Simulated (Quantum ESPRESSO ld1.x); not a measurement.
All-electron atom: Pa LIII in [Kr] 4d3.

All-electron calculation, scalar-relativistic Kohn-Sham, LDA (Slater exchange, VWN5 correlation), spin-polarised, spherical densities, point nucleus; open shells are filled with parallel spins first. Program: ld1.x of Quantum ESPRESSO 7.5.

Energy parts (eV):
total: -685606.3
kinetic: 812526.0
electron-nucleus: -1622198.6
Hartree: 133240.2
exchange-correlation: -9173.9

Orbitals (lengths in bohr, moments of r in powers of bohr; <r^-3> diverges for s and p1/2; r(max) is where P^2 peaks):
| orbital | occ. | eigenvalue (eV) | r(max) | <r^2> | <r^-3> |
|---|---|---|---|---|---|
| 1s up | 1 | -115707 | 0.0083 | 0.0002697 | - |
| 1s down | 1 | -115706 | 0.0083 | 0.0002697 | - |
| 2s up | 1 | -23768.1 | 0.049 | 0.004032 | - |
| 2s down | 1 | -23763.6 | 0.049 | 0.004032 | - |
| 2p up | 3 | -20270.5 | 0.042 | 0.003586 | 45400 |
| 2p down | 3 | -20266.6 | 0.042 | 0.003585 | 45410 |
| 3s up | 1 | -7931.21 | 0.138 | 0.02530 | - |
| 3s down | 1 | -7928.09 | 0.138 | 0.02528 | - |
| 3p up | 3 | -6951.18 | 0.140 | 0.02680 | 11300 |
| 3p down | 3 | -6947.81 | 0.140 | 0.02677 | 11300 |
| 3d up | 5 | -6114.40 | 0.115 | 0.02205 | 1272 |
| 3d down | 5 | -6110.20 | 0.115 | 0.02204 | 1272 |
| 4s up | 1 | -3675.01 | 0.294 | 0.1008 | - |
| 4s down | 1 | -3664.20 | 0.294 | 0.1008 | - |
| 4p up | 3 | -3315.67 | 0.309 | 0.1111 | 3789 |
| 4p down | 3 | -3305.05 | 0.309 | 0.1112 | 3784 |
| 4d up | 3 | -2984.03 | 0.304 | 0.1104 | 420.0 |
| 4d down | 0 | -2973.36 | 0.304 | 0.1105 | 419.8 |

The highest occupied level is 4d up at -2984.0 eV. Spin moment in Bohr magnetons: 3. For comparison, the ionisation energy in NIST's Atomic Spectra Database is 3040 eV (theoretical). In exact Kohn-Sham theory the highest level is minus the ionisation energy, but local and semilocal functionals leave it too shallow, through self-interaction and a potential that decays too fast; potentials with the right tail come closer.

Beside tabulated values, note that scalar-relativistic runs lack spin-orbit coupling.

The run behind this took 0.75 s (wall time) on one thread (processor not recorded).
